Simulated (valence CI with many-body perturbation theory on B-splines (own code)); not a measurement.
**Missing levels of Rn LV**

Method: relativistic CI+MBPT: four valence electrons over a frozen Dirac-Fock core [Ar] 3d10, a basis of 11 s, 11 p, 10 d, 8 f, 5 g, 2 h functions for each j, with the one-electron correlation potential Σ1 (screened to all orders), the two-electron term Σ2, the three-electron term Σ3, Breit, model QED; selected single and double excitations, second order for the rest, scaled by the run's own slope (own B-spline code, finite nucleus).

The last digits are not significant, and no measured levels were compared; by estimate large intervals hold to a few tenths of a per cent, small ones and those within an open d or f shell to about a per cent. Among the levels kept, up to 430 cm⁻¹ of a level comes from second order outside the variational space, and about a tenth of that is noise between levels of different J, which matters for small intervals.

| Level | E (eV) |
| --- | --- |
| (4s^2 4p1/2^2) J=0 | 0.00 |
| (4s^2 4p1/2 4p3/2) J=1 | 210.33 |
| (4s^2 4p1/2 4p3/2) J=2 | 215.62 |
| (4s 4p1/2^2 4p3/2) J=2 | 339.10 |
| (4s 4p1/2^2 4p3/2) J=1 | 357.20 |
| (4s^2 4p1/2 4d3/2) J=2 | ? |
| (4s^2 4p1/2 4d3/2) J=1 | 429.80 |
| (4s^2 4p3/2^2) J=2 | 430.02 |
| (4s^2 4p3/2^2) J=0 | ? |
| (4s^2 4p1/2 4d5/2) J=2 | ? |
| (4s^2 4p1/2 4d5/2) J=3 | 464.20 |
| (4s 4p1/2^2 4d3/2) J=1 | 536.58 |
| (4s 4p1/2^2 4d3/2) J=2 | ? |
| (4s 4p1/2 4p3/2^2) J=2 [a] | 544.79 |
| (4s 4p1/2 4p3/2^2) J=3 | 555.80 |
| (4s 4p1/2 4p3/2^2) J=0 | 562.88 |
| (4s 4p1/2 4p3/2^2) J=1 [a] | 572.26 |
| (4s 4p1/2 4p3/2^2) J=2 [b] | ? |
| (4s 4p1/2 4p3/2^2) J=1 [b] | 576.04 |
| (4s 4p1/2^2 4d5/2) J=3 | ? |

Levels are named by their leading jj configuration (3d3/2^4 stands for four electrons in 3d with j = 3/2), which in mixed levels can hold well under half, so a name can repeat and another be missing. Letters in brackets count levels of one name in rising energy.

Question: The levels stand in rising order. What does the calculation give for the missing energies?

Answer: (4s^2 4p1/2 4d3/2) J=2 406.31; (4s^2 4p3/2^2) J=0 441.44; (4s^2 4p1/2 4d5/2) J=2 463.06; (4s 4p1/2^2 4d3/2) J=2 541.34; (4s 4p1/2 4p3/2^2) J=2 [b] 574.24; (4s 4p1/2^2 4d5/2) J=3 590.17.

Timing: a run of the calculation behind this needed 2.9 min of wall time on one thread of Arm Neoverse V1. The host was shared with other jobs, which can slow a run.
